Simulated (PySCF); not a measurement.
# ²⁹Si chemical shifts

PySCF 2.14 calculation with structure optimised with GFN2-xTB and shielding tensors at PBE0/pcSseg-1 (GIAO); isolated molecule, rapidly exchanging positions averaged, a single conformation, no relativistic terms.

Shieldings were converted by a linear fit to measured shifts: ²⁹Si: δ = 279.94 − 0.822σ (rms 8.9 ppm, 72 shifts, 25.8 ppm with the 6 outliers that the fit left out vs TMS, solution or neat liquid). A few per cent of atoms miss by over 2 rms, more outside the fitted compound classes.

Give the ²⁹Si shifts of `C#C[SiH2]N([SiH3])[SiH2]N=C`, `CCO[SiH2][SiH2][Si@H](O)[SiH3]`, `O[SiH](O)[C@H]([SiH3])CF`, `C#C[C@@H]1CS[Si@@H](O)C1=C`, `CC(C)(C)[Si@@H]1CCCN1`, `CO[Si@@H](C)O[SiH2]F`, `CN[Si@H]1N=CCN1C`, `CC[C@H]1C[Si@H](N(C)C)C1`, `F/C1=C/OC[SiH2]OCC1`.

## Answers


```tsv
compound	environment	δ (ppm)
[CH:1]#[C:2][SiH2:3][N:4]([SiH3:5])[SiH2:6][N:7]=[CH2:8]	Si6: silicon bonded to 2 N, 2 H	-32.4
[CH:1]#[C:2][SiH2:3][N:4]([SiH3:5])[SiH2:6][N:7]=[CH2:8]	Si5: silicon bonded to N, 3 H	-50.5
[CH:1]#[C:2][SiH2:3][N:4]([SiH3:5])[SiH2:6][N:7]=[CH2:8]	Si3: silicon bonded to C, N, 2 H	-51.1
[CH3:1][CH2:2][O:3][SiH2:4][SiH2:5][Si@H:6]([OH:7])[SiH3:8]	Si6: silicon bonded to O, 2 Si, H	-13.2
[CH3:1][CH2:2][O:3][SiH2:4][SiH2:5][Si@H:6]([OH:7])[SiH3:8]	Si4: silicon bonded to O, Si, 2 H	-24.8
[CH3:1][CH2:2][O:3][SiH2:4][SiH2:5][Si@H:6]([OH:7])[SiH3:8]	Si8: silicon bonded to Si, 3 H	-98.9
[CH3:1][CH2:2][O:3][SiH2:4][SiH2:5][Si@H:6]([OH:7])[SiH3:8]	Si5: silicon bonded to 2 Si, 2 H	-110.6
[OH:1][SiH:2]([OH:3])[C@H:4]([SiH3:5])[CH2:6][F:7]	Si2: silicon bonded to C, 2 O, H	-21.1
[OH:1][SiH:2]([OH:3])[C@H:4]([SiH3:5])[CH2:6][F:7]	Si5: silicon bonded to C, 3 H	-66.2
C#C[C@@H]1CS[Si@@H](O)C1=C	silicon bonded to C, O, S, H, in a 5-membered ring	-7.6
CC(C)(C)[Si@@H]1CCCN1	silicon bonded to 2 C, N, H, in a 5-membered ring	-4.6
[CH3:1][O:2][Si@@H:3]([CH3:4])[O:5][SiH2:6][F:7]	Si3: silicon bonded to C, 2 O, H	-28.2
[CH3:1][O:2][Si@@H:3]([CH3:4])[O:5][SiH2:6][F:7]	Si6: silicon bonded to F, O, 2 H	-35.1
CN[Si@H]1N=CCN1C	silicon bonded to 3 N, H, in a 5-membered ring	-16.1
CC[C@H]1C[Si@H](N(C)C)C1	silicon bonded to 2 C, N, H, in a 4-membered ring	-13.4
F/C1=C/OC[SiH2]OCC1	silicon bonded to C, O, 2 H, in a 8-membered ring	-18.6
```

Run times: 9 timed runs behind this (PBE0/pcSseg-1 NMR shielding; inputs of 16 to 26 atoms) took 47 s to 2 min of wall time each (median 87 s), on one thread of Arm Neoverse N1. The hosts were shared with other jobs, which can slow a run.
